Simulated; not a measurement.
Molecular dynamics of H₁₀CO₅

The input (input.yaml):

```yaml
accuracy: low
crystal:
  lattice:
    - [5.83925, 0.0, 0.0]
    - [0.0, 5.83925, 0.0]
    - [0.0, 0.0, 5.83925]
  atoms:
    - { symbol: O, position: [0.45619009, 0.78682177, 0.80509854] }
    - { symbol: H, position: [0.55669899, 0.81525971, 0.93364125] }
    - { symbol: H, position: [0.32878564, 0.8885991, 0.83100828] }
    - { symbol: O, position: [-0.10526827, 0.53364012, 0.16277536] }
    - { symbol: H, position: [0.05030961, 0.54793259, 0.22117656] }
    - { symbol: H, position: [-0.11590016, 0.37273755, 0.12451627] }
    - { symbol: O, position: [0.59811057, 1.01995053, 0.28340027] }
    - { symbol: H, position: [0.65195998, 0.97069673, 0.43248579] }
    - { symbol: H, position: [0.49837866, 1.14915875, 0.31531572] }
    - { symbol: O, position: [0.3517872, 0.50588113, 0.37834043] }
    - { symbol: H, position: [0.45695058, 0.61088552, 0.30345079] }
    - { symbol: H, position: [0.35537214, 0.55587229, 0.5361751] }
    - { symbol: O, position: [0.98839083, 0.19899963, 0.71590027] }
    - { symbol: C, position: [0.88837426, 0.36983079, 0.6538551] }
    - { symbol: H, position: [0.96044542, 0.54360232, 0.68292999] }
    - { symbol: H, position: [0.71928637, 0.36336007, 0.56732746] }
basis:
  ecutwfc: 500.0
kpoints:
  mp_grid: { grid: [1, 1, 1] }
hamiltonian:
  xc: r2scan
  dispersion: d3bj
scf:
  occupations: { method: fermi_dirac, width: 0.02 }
  lower_state_search: "off"
md:
  timestep: 0.5
  n_steps: 120
  ensemble: nvt_langevin
  temperature: 350.0
  initial_velocities: maxwell_boltzmann
  seed: 647268
  friction: 0.02
```

Command:

```bash
$ dft run input.yaml --threads 1 --pin off --max-ram 3072MiB --backend cpu --events-out ev --progress --plain --runs-dir out
```

It starts from a partly relaxed structure (largest force component 0.24 eV/Å).

Output, in part (step lines):

```
md step     0: t =     0.00 fs  T =   328.1 K  F+E_penalty+E_count = -3254.03513131 eV  E_kin = 0.678615 eV  (9 SCF iters)
md step     1: t =     0.50 fs  T =   331.7 K  F+E_penalty+E_count = -3254.02641929 eV  E_kin = 0.685937 eV  (8 SCF iters)
md step     2: t =     1.00 fs  T =   309.6 K  F+E_penalty+E_count = -3253.99370842 eV  E_kin = 0.640223 eV  (8 SCF iters)
md step     3: t =     1.50 fs  T =   295.8 K  F+E_penalty+E_count = -3253.94429461 eV  E_kin = 0.611800 eV  (8 SCF iters)
md step     4: t =     2.00 fs  T =   253.5 K  F+E_penalty+E_count = -3253.90009203 eV  E_kin = 0.524273 eV  (8 SCF iters)
md step     5: t =     2.50 fs  T =   219.8 K  F+E_penalty+E_count = -3253.87724521 eV  E_kin = 0.454571 eV  (6 SCF iters)
md step     6: t =     3.00 fs  T =   206.0 K  F+E_penalty+E_count = -3253.87888724 eV  E_kin = 0.425981 eV  (6 SCF iters)
md step     7: t =     3.50 fs  T =   242.7 K  F+E_penalty+E_count = -3253.89996473 eV  E_kin = 0.501993 eV  (6 SCF iters)
[... lines left out ...]
md step   120: t =    60.00 fs  T =   225.8 K  F+E_penalty+E_count = -3253.69162688 eV  E_kin = 0.467065 eV  (8 SCF iters)
```

The steps, from the saved trajectory:

| time (fs) | T (K) | potential energy less start (eV) |
| --- | --- | --- |
| 0.0 | 328 | 0.000 |
| 2.0 | 253 | 0.135 |
| 4.0 | 235 | 0.112 |
| 6.0 | 230 | 0.169 |
| 8.0 | 206 | 0.215 |
| 10.0 | 234 | 0.177 |
| 12.0 | 159 | 0.310 |
| 14.0 | 171 | 0.249 |
| 16.0 | 122 | 0.342 |
| 18.0 | 216 | 0.217 |
| 20.0 | 200 | 0.302 |
| 22.0 | 235 | 0.273 |
| 24.0 | 212 | 0.390 |
| 26.0 | 253 | 0.401 |
| 28.0 | 305 | 0.253 |
| 30.0 | 297 | 0.292 |
| 32.0 | 312 | 0.250 |
| 34.0 | 260 | 0.320 |
| 36.0 | 324 | 0.214 |
| 38.0 | 270 | 0.329 |
| 40.0 | 334 | 0.233 |
| 42.0 | 319 | 0.249 |
| 44.0 | 255 | 0.358 |
| 46.0 | 285 | 0.270 |
| 48.0 | 264 | 0.343 |
| 50.0 | 266 | 0.375 |
| 52.0 | 314 | 0.254 |
| 54.0 | 254 | 0.381 |
| 56.0 | 268 | 0.320 |
| 58.0 | 259 | 0.328 |
| 60.0 | 226 | 0.344 |

The run went to its last step. The mean temperature of the second half is 19 % below the set value. A run of 0.06 ps of so small a system gives no equilibrium averages. Limits of this set-up: coarse k mesh, low accuracy level.

Mean squared displacements from the first frame to the last, about the centre of mass: O 0.06 Å², H 0.24 Å², C 0.07 Å².

Last frame:

```xyz
16
Lattice="5.8392 0.0000 0.0000 0.0000 5.8392 0.0000 0.0000 0.0000 5.8392" Properties=species:S:1:pos:R:3
O 2.738 4.514 4.909
H 3.171 5.091 5.523
H 2.291 5.096 4.322
O -0.739 3.140 0.984
H 0.116 3.128 1.391
H -0.982 2.212 1.032
O 3.233 5.933 1.953
H 3.776 5.720 2.696
H 2.647 6.652 2.232
O 2.046 2.856 2.330
H 2.561 3.461 1.798
H 2.300 3.191 3.249
O 5.864 1.135 3.880
C 5.218 2.101 4.195
H 5.623 3.202 3.997
H 4.156 2.112 4.550
```

The run took 17 min on 1 thread of Arm Neoverse V1 (shared host), peak memory 0.48 GiB.
